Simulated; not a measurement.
Input (PBE0/def2-QZVPP):
A basis named .json is the Basis Set Exchange file of that set.

Input:
```yaml
crystal:
  periodic: [false, false, false]
  atoms:
    - {symbol: C, position_ang: [2.44205183, 0.52179049, -0.59620332]}
    - {symbol: C, position_ang: [1.49964173, -0.07061435, 0.46673631]}
    - {symbol: C, position_ang: [0.14089565, 0.51343107, 0.40214243]}
    - {symbol: C, position_ang: [-1.02527076, -0.25215002, 0.04792754]}
    - {symbol: O, position_ang: [-0.94619449, -1.45431377, -0.21376889]}
    - {symbol: C, position_ang: [-2.35615197, 0.47193234, 0.00139444]}
    - {symbol: H, position_ang: [2.52731750, 1.60534129, -0.49278681]}
    - {symbol: H, position_ang: [2.07478154, 0.30490105, -1.59999263]}
    - {symbol: H, position_ang: [3.44045445, 0.09297813, -0.49873292]}
    - {symbol: H, position_ang: [1.42650619, -1.15109698, 0.34500935]}
    - {symbol: H, position_ang: [1.92719462, 0.12643151, 1.45751216]}
    - {symbol: H, position_ang: [0.02114102, 1.57478152, 0.59773704]}
    - {symbol: H, position_ang: [-2.33219561, 1.26930015, -0.74552112]}
    - {symbol: H, position_ang: [-2.57679909, 0.93772302, 0.96475608]}
    - {symbol: H, position_ang: [-3.14584370, -0.23218651, -0.24981462]}
basis:
  gaussian:
    orbitals: def2-QZVPP.json
hamiltonian:
  xc: {name: PBE0}
magnetization: {spin_polarized: true, initial_magnetization: 1}
```

Output:

```
Functional definition: PBE0
integrals: 0.99 GiB planned
1607 factors; their error is unknown
0.79 GiB of the device are held for the grids
4.81 GiB of device memory are held for the factors and their scratch space
mean field: 7.97 GiB planned
mean field evaluation 1: about -7360.4338 eV, gradient 5.2e1 eV
mean field evaluation 2: about -7356.7933 eV, gradient 5.9e1 eV
mean field evaluation 4: about -7372.2364 eV, gradient 4.7e0 eV
mean field evaluation 8: about -7372.3248 eV, gradient 1.6e-1 eV
mean field evaluation 16: about -7372.3255 eV, gradient 8.9e-4 eV
mean field -7372.32549725 eV, -270.9279648823 hartree, gradient 3.9e-5 eV, S^2 0.765674; 0 other end points of the search recorded, 0 dependent functions left out
reference -7372.32554201 eV, -270.9279665272 hartree; 24, 23 occupied and 588, 589 virtual orbitals, 1607 factors
Total energy: -7372.32554201 eV, -270.9279665272 hartree
```

It need not be the lowest isomer of its formula.
